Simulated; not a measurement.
Clusters of 7 atoms, binary: gap (eV) at several levels, gas phase, relaxed structures. Clusters are the lowest isomers that short searches found in that spin, judged at the geometry's level. Core potentials for Te in the def2 sets, no spin–orbit coupling. HOMO and LUMO are taken over both spins. Singlets are spin-restricted. A dash marks a value that wasn't run or was left out as unsound. The structures are stationary points that may keep the symmetry of their start.

```json
{"species": "Si6C", "state": "singlet", "geometry": "PBE0-D4/def2-SVP", "PBE-D4/def2-SVP": "2.21", "PBE-D4/def2-TZVP": "2.14", "PBE-D4/def2-TZVPD": "2.13", "r2SCAN-D4/def2-TZVP": "2.37", "PBE0-D4/def2-SVP": "3.71", "PBE0-D4/def2-TZVP": "3.63"}
{"species": "Si4Te3⁺", "state": "doublet", "geometry": "PBE-D4/def2-SVP", "PBE-D4/def2-SVP": "0.40", "PBE-D4/def2-TZVP": "0.42", "PBE-D4/def2-TZVPD": "–", "r2SCAN-D4/def2-TZVP": "0.72", "PBE0-D4/def2-SVP": "1.73", "PBE0-D4/def2-TZVP": "1.78"}
{"species": "Si4Ge3", "state": "singlet", "geometry": "PBE-D4/def2-SVP", "PBE-D4/def2-SVP": "1.75", "PBE-D4/def2-TZVP": "1.71", "PBE-D4/def2-TZVPD": "1.71", "r2SCAN-D4/def2-TZVP": "1.91", "PBE0-D4/def2-SVP": "3.12", "PBE0-D4/def2-TZVP": "3.07"}
{"species": "As6Se", "state": "singlet", "geometry": "r2SCAN-D4/def2-SVP", "PBE-D4/def2-SVP": "2.32", "PBE-D4/def2-TZVP": "2.33", "PBE-D4/def2-TZVPD": "2.32", "r2SCAN-D4/def2-TZVP": "2.60", "PBE0-D4/def2-SVP": "3.92", "PBE0-D4/def2-TZVP": "3.92"}
{"species": "Ge3C4", "state": "singlet", "geometry": "PBE0-D4/def2-SVP", "PBE-D4/def2-SVP": "2.41", "PBE-D4/def2-TZVP": "2.37", "PBE-D4/def2-TZVPD": "2.36", "r2SCAN-D4/def2-TZVP": "2.65", "PBE0-D4/def2-SVP": "4.30", "PBE0-D4/def2-TZVP": "4.25"}
```

Over the 4 species that have every level, the mean is 2.17 at PBE-D4/def2-SVP, 2.14 at PBE-D4/def2-TZVP, 2.13 at PBE-D4/def2-TZVPD, 2.38 at r2SCAN-D4/def2-TZVP, 3.76 at PBE0-D4/def2-SVP, 3.72 at PBE0-D4/def2-TZVP. Orbital gaps grow with the share of exact exchange and aren't one observable across functionals.

Cost: 62 timed runs behind this (inputs of 7 atoms) needed 1.6 s to 1.7 min of wall time each (median 15 s), on 4 threads of various Arm Neoverse and Intel Xeon processors. Among them: PBE-D4/def2-SVP single point (9 runs), 1.6 to 21 s each; PBE0-D4/def2-SVP single point (6 runs), 3.4 to 23 s each; PBE-D4/def2-TZVPD single point (6 runs), 6 to 23 s each; PBE-D4/def2-SVP relaxation (2 runs), 19 to 26 s each; PBE0-D4/def2-TZVP single point (13 runs), 7.5 to 77 s each; r2SCAN-D4/def2-SVP relaxation, 44 s. This isn't a like-for-like benchmark. The hosts were shared, so the times are rough. The program was a development build.
